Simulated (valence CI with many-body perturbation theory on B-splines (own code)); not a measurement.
# Fl82+ in brief

Calculated by valence CI with perturbative core correlation (CI+MBPT): four valence electrons over a frozen Dirac-Fock core [Ar] 3d10, a basis of 11 s, 11 p, 10 d, 8 f, 5 g, 2 h functions for each j, with the one-electron correlation potential Σ1 (screened to all orders), the two-electron term Σ2, the three-electron term Σ3, Breit, model QED; selected single and double excitations, second order for the rest, scaled by the run's own slope (own B-spline code, finite nucleus).

No measured spectrum was set against this ion. As an estimate, large intervals hold to a few tenths of a per cent, small ones and those within an open d or f shell to about a per cent. Among the levels kept, up to 600 cm⁻¹ of a level comes from second order outside the variational space, and about a tenth of that is noise between levels of different J, which matters for small intervals. The list stops below the first excitations out of the core. The start configuration was taken from a lighter ion of the sequence.

Levels are named by their leading jj configuration (3d3/2^4 stands for four electrons in 3d with j = 3/2), which in mixed levels can hold well under half, so a name can repeat and another be missing.

Rates and lifetimes use the calculated energies. Strong lines usually hold to 10 to 20 %, long lifetimes can be off by a factor of two.

Question: What is the ground level?

Answer: (4s^2 4p1/2^2) J=0, composition 67 % 4s2 4p2 3P + 33 % 4s2 4p2 1S.

Question: How well does LS coupling describe the low levels?

Answer: Among the lowest 20 levels the leading LS term, summed over configurations, holds 52 % on average. For single configurations the figures are 51 % in LS and 99 % in jj coupling. Terms mix most in the J = 2 level at 131.65 Ry, where the leading one holds 26 %.

Question: Where does the other parity begin?

Answer: At (4s 4p1/2^2 4p3/2) J=2, 93.43 Ry.

Question: What is the ionisation energy?

Answer: 8081.8 eV.

Question: Among levels below 244.52 Ry, which E1 lines absorb most strongly from the ground level?

Answer: to (4s^2 4p1/2 4d3/2) J=1 at 0.8890 nm, f = 2.56; to (4s 4p1/2^2 4p3/2) J=1 at 0.9567 nm, f = 0.960; to (4s^2 4p1/2 5s) J=1 at 0.3930 nm, f = 0.118.

Question: Name the longest-lived excited levels whose lifetime is computed, and their main decay.

Answer: (4s^2 4p1/2 4p3/2) J=2 at 78.11 Ry lives 519 ps, mostly by E2 to (4s^2 4p1/2^2) J=0; (4s^2 4p1/2 4p3/2) J=1 at 77.60 Ry lives 165 ps, mostly by M1 to (4s^2 4p1/2^2) J=0.

The run behind this took 1.7 min of wall time on one thread of Intel Xeon 6975P-C (Granite Rapids). The host was shared, so the time is rough.
